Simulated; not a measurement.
Basis sets compared for TaCl2Me3 (C3H9Cl2Ta). Total charge 0; singlet. Geometry PBE0-D4/def2-SVP. The program on 4 threads of Arm Neoverse V1 on a shared host; times are rough, and most runs start from earlier orbitals.

```xyz
15

Ta   -0.010   -0.003    0.004
Cl   -2.063   -0.570    0.967
Cl    2.045    0.564   -0.956
C    -0.642   -0.841   -1.867
H    -1.074   -0.006   -2.450
H    -1.418   -1.611   -1.743
H     0.200   -1.258   -2.441
C     1.017   -1.226    1.436
H     2.002   -0.812    1.704
H     1.180   -2.207    0.948
H     0.429   -1.390    2.351
C    -0.379    2.066    0.431
H     0.029    2.252    1.443
H    -1.453    2.305    0.446
H     0.136    2.737   -0.273
```

In the def2 sets Ta takes a core potential; there is no spin–orbit coupling.

Binding counts from free atoms (Ta quartet, Cl doublet, C triplet, H doublet) in the same basis, without a counterpoise term.

| level | functions | energy (Eh) | HOMO (eV) | LUMO (eV) | binding per atom (eV) | wall time |
| --- | --- | --- | --- | --- | --- | --- |
| PBE-D4/def2-SVP | 155 | -1096.3857 | -6.86 | -3.18 | 3.99 | 2.5 s |
| PBE-D4/def2-TZVP (with forces) | 261 | -1096.8507 | -6.93 | -3.29 | 3.98 | 4.7 s |
| revPBE-D4/def2-TZVP | 261 | -1097.2457 | -6.88 | -3.20 | 3.89 | 3.9 s |
| PBE0-D4/def2-SVP | 155 | -1096.4396 | -8.25 | -2.39 | 3.92 | 3.1 s |
| PBE0-D4/def2-TZVP | 261 | -1096.8995 | -8.27 | -2.44 | 3.91 | 7 s |

(1) Estimate the rows for PBE-D4/def2-TZVPD, revPBE-D4/def2-TZVPD, PBE0-D4/def2-TZVPD.

Results:

(1) 
| level | functions | energy (Eh) | HOMO (eV) | LUMO (eV) | binding per atom (eV) | wall time |
| --- | --- | --- | --- | --- | --- | --- |
| PBE-D4/def2-TZVPD | 327 | -1096.8527 | -6.95 | -3.33 | 3.98 | 7 s |
| revPBE-D4/def2-TZVPD | 327 | -1097.2478 | -6.91 | -3.25 | 3.89 | 7 s |
| PBE0-D4/def2-TZVPD | 327 | -1096.9014 | -8.27 | -2.47 | 3.91 | 11 s |
